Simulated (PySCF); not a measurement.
**Bonding in `[SiH3][CH2][GeH2][N]([SiH3])[SiH2]P`**

CH14GeNPSi3.
SMILES with atom numbers: `[SiH3:1][CH2:2][GeH2:3][N:4]([SiH3:5])[SiH2:6][PH2:7]` (hydrogens: H8, H9, H10 on Si1; H11, H12 on C2; H13, H14 on Ge3; H15, H16, H17 on Si5; H18, H19 on Si6; H20, H21 on P7)

Cartesian coordinates in Å at the PBE0-D3(BJ)/def2-SVP level; atoms count from 1:
```
atom  x, y, z in Å
Si1    2.3805    0.6807   -0.1453
C2     2.3517   -1.1325    0.3715
Ge3    0.6517   -1.9883   -0.0642
N4    -0.7291   -0.7755    0.2602
Si5   -1.1420   -0.4048    1.9210
Si6   -1.5996    0.0034   -1.0419
P7    -1.3410    2.2569   -0.9199
H8     1.8291    0.8218   -1.5286
H9     1.5621    1.5056    0.7904
H10    3.7827    1.2026   -0.1411
H11    2.5387   -1.2170    1.4544
H12    3.1580   -1.6815   -0.1429
H13    0.4033   -3.2371    0.8053
H14    0.5878   -2.3334   -1.5627
H15   -0.4545   -1.3951    2.8054
H16   -2.6218   -0.4886    2.1265
H17   -0.7049    0.9689    2.3229
H18   -1.0342   -0.4446   -2.3495
H19   -3.0523   -0.3601   -0.9915
H20   -2.2181    2.3818    0.2035
H21   -2.3930    2.4858   -1.8630
```

Bond orders from the PBE0/pcSseg-1 density (PySCF). Geometry: PBE0-D3(BJ)/def2-SVP, one conformer, isolated molecule. The calculation is non-relativistic, for germanium too.

(1) Where do the orders between heavy atoms depart from those drawn in the SMILES?

(2) Give the Mayer order of every bond, beside its length.

(3) Sum the orders of all bonds at each heavy atom with more than one neighbour and set the sums beside the valence in the SMILES.

Answers

(1) The largest departure is 0.280, at Ge3–N4 (drawn single, 0.720). Drawn single, order below 0.88: Si1–C2 (0.874) and Ge3–N4 (0.720).

(2) 
```tsv
bond	drawn as	length (Å)	Mayer order
Si1–C2	single	1.886	0.874
C2–Ge3	single	1.953	0.961
Ge3–N4	single	1.866	0.720
N4–Si5	single	1.751	0.902
N4–Si6	single	1.749	0.891
Si6–P7	single	2.272	0.986
Si1–H8	single	1.496	0.941
Si1–H9	single	1.492	0.947
Si1–H10	single	1.496	0.947
C2–H11	single	1.102	0.926
C2–H12	single	1.103	0.926
Ge3–H13	single	1.542	0.948
Ge3–H14	single	1.539	0.959
Si5–H15	single	1.495	0.935
Si5–H16	single	1.496	0.930
Si5–H17	single	1.497	0.923
Si6–H18	single	1.493	0.937
Si6–H19	single	1.498	0.904
P7–H20	single	1.431	0.921
P7–H21	single	1.431	0.927
```

(3) Si1 3.709 (drawn 4), C2 3.687 (drawn 4), Ge3 3.588 (drawn 4), N4 2.513 (drawn 3), Si5 3.690 (drawn 4), Si6 3.718 (drawn 4), P7 2.834 (drawn 3). Orders between atoms that aren't bonded are not in these sums.

The Mayer order sums products of elements of PS (density times overlap matrix) between the two atoms' basis functions, so it depends on the basis set.

The PBE0/pcSseg-1 NMR shielding run behind this (21 atoms in its input) needed 65 s on one thread (processor not recorded).
